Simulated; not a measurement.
Spin states of [IrH4]−, started tetrahedral. Each multiplicity (1, 3, 5) was relaxed separately, from its own r2SCANh/def2-TZVPD with def2 ECPs geometry; that of the singlet:

```xyz
5

Ir    -0.1147     0.2231    -0.2517
H      0.0146    -0.1192     1.2343
H      1.2795    -0.5050    -0.3952
H     -0.9700     1.7415    -0.1305
H     -0.2093    -1.3403    -0.4570
```

Charge -1. Energies are electronic, without zero-point terms. Only these multiplicities were tried. The multiplicity alone is fixed; the spatial state is the one that the search reached.

Results with CCSD(T)/def2-TZVPD with def2 ECPs (restricted for the singlet, unrestricted otherwise):

| state | ΔE (kcal/mol) | <S²> of the reference | point group | bonding | Hessian |
|---|---|---|---|---|---|
| singlet | 0.0 | 0.00 | C3v | same bonds, four-coordinate with largest angles of 136° and 136° | minimum |
| triplet | 19.9 | 2.05 | D2d | same bonds, four-coordinate with largest angles of 139° and 139° | not tested (no Hessian) |
| quintet | 60.9 | 6.03 | D2d | same bonds, tetrahedral | not tested (no Hessian) |

- singlet: distances Ir1–H2 1.560 Å, Ir1–H3 1.560 Å, Ir1–H4 1.768 Å, Ir1–H5 1.560 Å; angles at Ir1 74, 74, 74, 136, 136, 136°.
- triplet: distances Ir1–H2 1.634 Å, Ir1–H3 1.634 Å, Ir1–H4 1.634 Å, Ir1–H5 1.634 Å; angles at Ir1 97, 97, 97, 97, 139, 139°.
- quintet: distances Ir1–H2 1.667 Å, Ir1–H3 1.667 Å, Ir1–H4 1.667 Å, Ir1–H5 1.667 Å; angles at Ir1 107, 107, 107, 107, 115, 115°.

Frozen orbitals beyond the core potentials: 0. Spin–orbit coupling is left out, which matters for heavy atoms.
